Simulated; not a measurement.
Someone proposes this structure and relaxes it. C5H11Si (intended: SMILES C=[C][Si](C)(C)C), torsions set: C1-C2-Si3-C4 = 180 deg, C4-Si3-C5-H12 = 0 deg.

```xyz
17

C      2.1590     1.8893    -0.3189
C      1.0432     1.2597    -0.1548
Si    -0.1946    -0.0828     0.0446
C     -1.9101     0.7229     0.2491
C     -0.1538    -1.1698    -1.5235
C      0.1760    -1.1984     1.5602
H      2.2221     2.9734    -0.3489
H      3.1227     1.3956    -0.4451
H     -2.6674    -0.0169     0.4910
H     -2.2194     1.2241    -0.6624
H     -1.9063     1.4612     1.0443
H     -1.1084    -1.1520    -2.0401
H      0.6022    -0.8211    -2.2206
H      0.0724    -2.2050    -1.2846
H      0.3499    -0.6044     2.4523
H     -0.6497    -1.8733     1.7684
H      1.0622    -1.8022     1.3888
```
Charge 0, spin multiplicity 2.

Level of theory: PBE-D3(BJ)/def2-TZVP, unrestricted as run.

After 41 energy evaluations the energy has fallen by 15.28 kJ/mol and the intended bonds are there. The end point (Cs): minimum. The set torsions now read 120, -62°.

Final geometry:
```xyz
17

C      2.2205     1.8338    -0.1763
C      1.1309     1.1164    -0.2957
Si    -0.1972    -0.1183    -0.0345
C     -1.8197     0.8029     0.2189
C     -0.2891    -1.2186    -1.5598
C      0.1763    -1.1741     1.4874
H      2.4799     2.6468    -0.8714
H      2.9533     1.6698     0.6318
H     -2.6426     0.0912     0.3864
H     -2.0693     1.4147    -0.6594
H     -1.7625     1.4686     1.0921
H     -1.0736    -1.9807    -1.4363
H     -0.5212    -0.6305    -2.4589
H      0.6654    -1.7371    -1.7294
H      0.2458    -0.5534     2.3921
H     -0.6228    -1.9158     1.6426
H      1.1259    -1.7155     1.3703
```

At the end point <S²> = 0.76. Bonds are judged by distance (1.2 times the sum of covalent radii, 1.32 for bridging hydrogen, 1.5 where pieces are held stiffly; atoms across a flat four-ring of two O, N, S or halogen bridges, and doubly bridged s-block atoms, are not joined).
